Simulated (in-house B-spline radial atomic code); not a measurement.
Successive ionisation energies of mendelevium; each step leads to the configuration of the next row (after the last: [Kr] 4d3/2(1)). Dirac energy differences include first-order Breit, QED and recoil terms. NIST's values go from ground level to ground level; the uncertainty of those that are theory runs from under 0.1 % in few-electron ions to several per cent in heavy many-electron ones. Computed with a B-spline radial code for spherical atoms: Dirac-Hartree-Fock, jj configuration that fills j = l - 1/2 first, finite nuclei.

A number in brackets counts the electrons of a j subshell.

```csv
ion,configuration,ionisation energy (eV),tabulated value (eV),computed minus tabulated (eV),highest orbital,largest mean radius (bohr)
Md46+,[Kr] 4d10 4f5/2(6) 4f7/2(3),2382.2,2290,92,4f7/2,0.2968
Md47+,[Kr] 4d10 4f5/2(6) 4f7/2(2),2463.0,2390,73,4f7/2,0.29551
Md48+,[Kr] 4d10 4f5/2(6) 4f7/2(1),2544.8,2480,65,4f7/2,0.29422
Md49+,[Kr] 4d10 4f5/2(6),2660.6,2580,81,4f5/2,0.29294
Md50+,[Kr] 4d10 4f5/2(5),2745.0,2680,65,4f5/2,0.29159
Md51+,[Kr] 4d10 4f5/2(4),2830.5,2760,71,4f5/2,0.29025
Md52+,[Kr] 4d10 4f5/2(3),?,?,?,?,?
Md53+,[Kr] 4d10 4f5/2(2),3004.5,2950,54,4f5/2,0.28758
Md54+,[Kr] 4d10 4f5/2(1),?,?,?,?,?
Md55+,[Kr] 4d10,3513.9,3513,1,4d5/2,0.28492
Md56+,[Kr] 4d3/2(4) 4d5/2(5),?,?,?,?,?
Md57+,[Kr] 4d3/2(4) 4d5/2(4),3676.9,3675,2,4d5/2,0.28282
Md58+,[Kr] 4d3/2(4) 4d5/2(3),3759.4,3762,-3,4d5/2,0.28178
Md59+,[Kr] 4d3/2(4) 4d5/2(2),3842.4,3845,-3,4d5/2,0.28075
Md60+,[Kr] 4d3/2(4) 4d5/2(1),3926.1,3926,0,4d5/2,0.27972
Md61+,[Kr] 4d3/2(4),4108.9,4109,0,4d3/2,0.2787
Md62+,[Kr] 4d3/2(3),4195.7,4194,2,4d3/2,0.27758
Md63+,[Kr] 4d3/2(2),4283.2,4286,-3,4d3/2,0.27647
```

**Question.** Fill in the row of Md52+.

**Answer.** ionisation energy (eV): 2917.0; tabulated value (eV): 2860; computed minus tabulated (eV): 57; highest orbital: 4f5/2; largest mean radius (bohr): 0.28891.

**Question.** Fill in the row of Md54+.

**Answer.** ionisation energy (eV): 3092.9; tabulated value (eV): 3050; computed minus tabulated (eV): 43; highest orbital: 4f5/2; largest mean radius (bohr): 0.28625.

**Question.** Fill in the row of Md56+.

**Answer.** ionisation energy (eV): 3595.1; tabulated value (eV): 3592; computed minus tabulated (eV): 3; highest orbital: 4d5/2; largest mean radius (bohr): 0.28387.

Run times: 19 timed runs behind this needed 0.37 to 1 s of wall time each (median 0.57 s), on one thread (processor not recorded).
